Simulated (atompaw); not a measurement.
Pseudopotential generation for C (Z = 6): PAW (atompaw), PBEsol, non-relativistic.

atompaw 4.2.0.5 input, output lines left out:

```
C 6
GGA-PBESOL loggrid 1500 logderivrange -3 5 201
2 2 0 0 0 0
2 0 1.75
2 1 2.25
0 0 0
c
v
v
1
3.00 2.95 2.00 1.60
y
1.7
n
y
0.6
n
custom rrkj vanderbiltortho besselshape
2 1 troulliermartins
3.00
3.00
3.00
3.00
```

**Question.** Does the generator finish with these settings?

**Answer.** No. atompaw 4.2.0.5 stopped with "atompaw: The overlap operator has at least one negative eigenvalue!": the overlap operator built from these waves and projectors is not positive definite.

Cost: the atompaw run behind this lasted 0.14 s of wall time on one thread (processor not recorded).
